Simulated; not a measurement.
The numbers below are computed, except where a source is named.
Mn6+, configuration [Ar] 4d1 (not the ground configuration).

Code: a radial shooting solver on a logarithmic mesh with Libxc functionals. Model: Dirac Kohn-Sham, LDA (Slater exchange, Perdew-Wang correlation), spin-unpolarised, spherical densities, finite nucleus; open shells fill j = l - 1/2 first; Fermi nuclear charge, rms radius 3.7057 fm.

Energy parts (eV):
| part | energy |
|---|---|
| total | -31121.992 |
| kinetic | 31518.335 |
| electron-nucleus | -72051.685 |
| Hartree | 10656.001 |
| exchange-correlation | -1244.642 |

Orbitals (lengths in bohr, moments of r in powers of bohr; <r^-3> diverges for s and p1/2; r(90%) holds 90 % of the orbital's charge):
| orbital | occ. | eigenvalue (eV) | <r^4> | r(90%) | <r^-3> | <r^2> | small-component weight |
|---|---|---|---|---|---|---|---|
| 1s1/2 | 2 | -6541.520 | 0.00006447 | 0.109 | - | 0.005007 | 8.04e-03 |
| 2s1/2 | 2 | -874.3522 | 0.01488 | 0.434 | - | 0.09236 | 1.46e-03 |
| 2p1/2 | 2 | -768.6288 | 0.01116 | 0.403 | - | 0.07401 | 1.44e-03 |
| 2p3/2 | 4 | -758.2385 | 0.01161 | 0.407 | 408.1 | 0.07565 | 1.42e-03 |
| 3s1/2 | 2 | -201.3910 | 0.8127 | 1.18 | - | 0.7268 | 3.68e-04 |
| 3p1/2 | 2 | -170.0946 | 0.9412 | 1.22 | - | 0.7640 | 3.40e-04 |
| 3p3/2 | 4 | -168.5070 | 0.9693 | 1.23 | 62.70 | 0.7758 | 3.36e-04 |
| 4d3/2 | 1 | -50.8393 | 43.63 | 3.19 | 1.617 | 5.454 | 8.11e-05 |
| 4d5/2 | 0 | -50.7892 | 43.81 | 3.19 | 1.597 | 5.465 | 8.10e-05 |

The highest occupied level is 4d3/2 at -50.839 eV. Summed over all electrons, <r^2> = 12.18 bohr^2, which gives a Langevin (diamagnetic) susceptibility term of -9.65 x 10^-6 cm^3/mol. The electron density at the nucleus is 1.311e+04 e/bohr^3. The density falls to 0.001 e/bohr^3 at r = 3.37 bohr.

The calculation behind this took 0.07 s of wall time on one thread (processor not recorded).
